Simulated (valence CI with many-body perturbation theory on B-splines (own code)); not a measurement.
**Forbidden lines of Lr52+**

Computed by relativistic CI+MBPT: five valence electrons over a frozen Dirac-Fock core [Kr] 4d10, radial functions for each j: 7 s, 7 p, 7 d, 7 f, 4 g, 2 h, with the one-electron correlation potential Σ1, the two-electron term Σ2, the three-electron term Σ3, Breit, model QED; selected CI, second order for the rest, scaled by the run's own slope (own B-spline code, finite nucleus).

The last digits are not significant, and no measured levels were compared; by estimate large intervals hold to a few tenths of a per cent, small ones and those within an open d or f shell to about a per cent. Among the levels kept, up to 910 cm⁻¹ of a level comes from second order outside the variational space, and about a tenth of that is noise between levels of different J, which matters for small intervals. Only levels of the ground parity were solved; by the run's estimate the other parity begins above the list, which can be wrong where configurations are misplaced.

Lines 51 to 100 of 120 in falling wavelength, among levels below 1177600 cm⁻¹, chosen from the decays that carry over 1 % of a level's rate. Wavelengths and rates use the calculated energies. Electric multipoles are in the length gauge, E1 and E2 with the static RPA response of the core. S is in atomic units (e²a₀⁴ for E2 and M2, e²a₀⁶ for E3), for M1 in squared Bohr magnetons. Weak lines are less certain than strong ones. Lines between different terms over intervals too small for the method are left out, as are lines whose strength nearly cancels.

Levels are named by their leading jj configuration (3d3/2^4 stands for four electrons in 3d with j = 3/2), which in mixed levels can hold well under half, so a name can repeat and another be missing. Letters in brackets count levels of one name in rising energy.

| λ vac (Å) | Upper | Lower | Type | A (s⁻¹) | S (a.u.) |
| --- | --- | --- | --- | --- | --- |
| 592.2 | (4f5/2^3 4f7/2^2) J=9/2 [c] | (4f5/2^4 4f7/2) J=9/2 [b] | M1 | 2.28e+03 | 1.76e-01 |
| 589.7 | (4f5/2^3 4f7/2^2) J=13/2 [a] | (4f5/2^4 4f7/2) J=13/2 | M1 | 1.11e+05 | 1.18e+01 |
| 574.6 | (4f5/2^3 4f7/2^2) J=5/2 [b] | (4f5/2^4 4f7/2) J=7/2 [b] | M1 | 3.40e+04 | 1.44e+00 |
| 570.7 | (4f5/2^3 4f7/2^2) J=11/2 [b] | (4f5/2^4 4f7/2) J=9/2 [b] | M1 | 9.50e+03 | 7.86e-01 |
| 570.0 | (4f5/2^3 4f7/2^2) J=13/2 [a] | (4f5/2^4 4f7/2) J=11/2 [a] | M1 | 6.17e+04 | 5.93e+00 |
| 565.4 | (4f5/2^3 4f7/2^2) J=5/2 [c] | (4f5/2^4 4f7/2) J=5/2 [b] | M1 | 1.31e+04 | 5.26e-01 |
| 560.8 | (4f5/2^3 4f7/2^2) J=7/2 [b] | (4f5/2^4 4f7/2) J=7/2 [b] | M1 | 2.62e+04 | 1.37e+00 |
| 557.6 | (4f5/2^4 4f7/2) J=7/2 [a] | (4f5/2^5) J=5/2 | M1 | 2.21e+05 | 1.13e+01 |
| 551.2 | (4f5/2^3 4f7/2^2) J=11/2 [a] | (4f5/2^4 4f7/2) J=9/2 [a] | M1 | 1.28e+05 | 9.51e+00 |
| 547.8 | (4f5/2^3 4f7/2^2) J=9/2 [b] | (4f5/2^4 4f7/2) J=7/2 [b] | M1 | 4.63e+04 | 2.82e+00 |
| 542.3 | (4f5/2^3 4f7/2^2) J=15/2 [a] | (4f5/2^4 4f7/2) J=15/2 | M1 | 1.74e+05 | 1.64e+01 |
| 531.5 | (4f5/2^4 4f7/2) J=7/2 [c] | (4f5/2^4 4f7/2) J=9/2 [a] | M1 | 6.18e+03 | 2.75e-01 |
| 523.6 | (4f5/2^3 4f7/2^2) J=11/2 [c] | (4f5/2^4 4f7/2) J=9/2 [b] | M1 | 4.30e+04 | 2.75e+00 |
| 523.3 | (4f5/2^3 4f7/2^2) J=9/2 [d] | (4f5/2^4 4f7/2) J=9/2 [b] | M1 | 2.32e+03 | 1.23e-01 |
| 520.6 | (4f5/2^4 4f7/2) J=5/2 [a] | (4f5/2^5) J=5/2 | M1 | 1.90e+05 | 5.97e+00 |
| 518.9 | (4f5/2^3 4f7/2^2) J=9/2 [c] | (4f5/2^4 4f7/2) J=7/2 [b] | M1 | 6.91e+04 | 3.58e+00 |
| 512.1 | (4f5/2^3 4f7/2^2) J=3/2 [a] | (4f5/2^4 4f7/2) J=1/2 | M1 | 1.70e+05 | 3.39e+00 |
| 500.5 | (4f5/2^3 4f7/2^2) J=1/2 [a] | (4f5/2^4 4f7/2) J=1/2 | M1 | 4.65e+04 | 4.32e-01 |
| 500.2 | (4f5/2^4 4f7/2) J=3/2 [a] | (4f5/2^5) J=5/2 | M1 | 1.16e+05 | 2.15e+00 |
| 498.6 | (4f5/2^3 4f7/2^2) J=5/2 [a] | (4f5/2^4 4f7/2) J=3/2 [a] | M1 | 1.23e+05 | 3.40e+00 |
| 496.9 | (4f5/2^3 4f7/2^2) J=17/2 [a] | (4f5/2^4 4f7/2) J=15/2 | M1 | 1.44e+05 | 1.18e+01 |
| 491.7 | (4f5/2^3 4f7/2^2) J=15/2 [b] | (4f5/2^4 4f7/2) J=13/2 | M1 | 9.48e+04 | 6.69e+00 |
| 479.9 | (4f5/2^3 4f7/2^2) J=5/2 [a] | (4f5/2^4 4f7/2) J=5/2 [a] | M1 | 1.85e+05 | 4.55e+00 |
| 478.5 | (4f5/2^3 4f7/2^2) J=7/2 [c] | (4f5/2^4 4f7/2) J=9/2 [b] | M1 | 7.24e+04 | 2.35e+00 |
| 472.7 | (4f5/2^3 4f7/2^2) J=7/2 [b] | (4f5/2^4 4f7/2) J=9/2 [a] | M1 | 1.17e+05 | 3.65e+00 |
| 472.0 | (4f5/2^3 4f7/2^2) J=9/2 [a] | (4f5/2^4 4f7/2) J=7/2 [a] | M1 | 3.80e+05 | 1.48e+01 |
| 470.0 | (4f5/2^3 4f7/2^2) J=3/2 [a] | (4f5/2^4 4f7/2) J=3/2 [a] | M1 | 9.99e+04 | 1.54e+00 |
| 469.5 | (4f5/2^3 4f7/2^2) J=9/2 [c] | (4f5/2^4 4f7/2) J=11/2 [a] | M1 | 2.57e+04 | 9.86e-01 |
| 468.5 | (4f5/2^3 4f7/2^2) J=11/2 [b] | (4f5/2^4 4f7/2) J=13/2 | M1 | 1.01e+04 | 4.64e-01 |
| 465.6 | (4f5/2^3 4f7/2^2) J=13/2 [b] | (4f5/2^4 4f7/2) J=13/2 | M1 | 2.01e+04 | 1.05e+00 |
| 465.2 | (4f5/2^3 4f7/2^2) J=9/2 [d] | (4f5/2^4 4f7/2) J=7/2 [b] | M1 | 1.56e+04 | 5.81e-01 |
| 463.4 | (4f5/2^3 4f7/2^2) J=9/2 [b] | (4f5/2^4 4f7/2) J=9/2 [a] | M1 | 4.90e+04 | 1.81e+00 |
| 460.2 | (4f5/2^3 4f7/2^2) J=1/2 [a] | (4f5/2^4 4f7/2) J=3/2 [a] | M1 | 2.60e+05 | 1.88e+00 |
| 460.0 | (4f5/2^4 4f7/2) J=1/2 | (4f5/2^5) J=5/2 | E2 | 1.96e+01 | 7.20e-04 |
| 457.4 | (4f5/2^3 4f7/2^2) J=5/2 [c] | (4f5/2^4 4f7/2) J=7/2 [b] | M1 | 2.65e+04 | 5.64e-01 |
| 455.9 | (4f5/2^3 4f7/2^2) J=11/2 [b] | (4f5/2^4 4f7/2) J=11/2 [a] | M1 | 4.16e+04 | 1.75e+00 |
| 454.3 | (4f5/2^3 4f7/2^2) J=13/2 [c] | (4f5/2^4 4f7/2) J=13/2 | M1 | 3.26e+03 | 1.59e-01 |
| 453.4 | (4f5/2^3 4f7/2^2) J=3/2 [a] | (4f5/2^4 4f7/2) J=5/2 [a] | M1 | 2.44e+04 | 3.38e-01 |
| 453.3 | (4f5/2^3 4f7/2^2) J=13/2 [b] | (4f5/2^4 4f7/2) J=11/2 [a] | M1 | 1.06e+04 | 5.12e-01 |
| 452.3 | (4f5/2^3 4f7/2^2) J=5/2 [a] | (4f5/2^4 4f7/2) J=7/2 [a] | M1 | 1.47e+05 | 3.02e+00 |
| 450.9 | (4f5/2^3 4f7/2^2) J=7/2 [a] | (4f5/2^4 4f7/2) J=5/2 [a] | M1 | 2.24e+05 | 6.09e+00 |
| 442.5 | (4f5/2^3 4f7/2^2) J=9/2 [c] | (4f5/2^4 4f7/2) J=9/2 [a] | M1 | 8.11e+03 | 2.61e-01 |
| 442.5 | (4f5/2^3 4f7/2^2) J=13/2 [c] | (4f5/2^4 4f7/2) J=11/2 [a] | M1 | 5.19e+04 | 2.33e+00 |
| 430.6 | (4f5/2^3 4f7/2^2) J=19/2 | (4f5/2^4 4f7/2) J=15/2 | E2 | 4.69e+00 | 1.24e-03 |
| 430.5 | (4f5/2^3 4f7/2^2) J=11/2 [b] | (4f5/2^4 4f7/2) J=9/2 [a] | M1 | 9.56e+03 | 3.39e-01 |
| 429.5 | (4f5/2^3 4f7/2^2) J=7/2 [c] | (4f5/2^4 4f7/2) J=7/2 [b] | M1 | 5.19e+04 | 1.22e+00 |
| 426.4 | (4f5/2^3 4f7/2^2) J=7/2 [a] | (4f5/2^4 4f7/2) J=7/2 [a] | M1 | 7.88e+04 | 1.81e+00 |
| 425.4 | (4f5/2^3 4f7/2^2) J=11/2 [c] | (4f5/2^4 4f7/2) J=11/2 [a] | M1 | 1.66e+04 | 5.69e-01 |
| 425.1 | (4f5/2^3 4f7/2^2) J=9/2 [d] | (4f5/2^4 4f7/2) J=11/2 [a] | M1 | 8.08e+04 | 2.30e+00 |
| 417.9 | (4f5/2^3 4f7/2^2) J=17/2 [b] | (4f5/2^4 4f7/2) J=15/2 | M1 | 1.36e+02 | 6.61e-03 |

Time and hardware: the run behind this took 5.5 min of wall time on one thread of Intel Xeon at 2.3 GHz. The host was shared with other jobs.
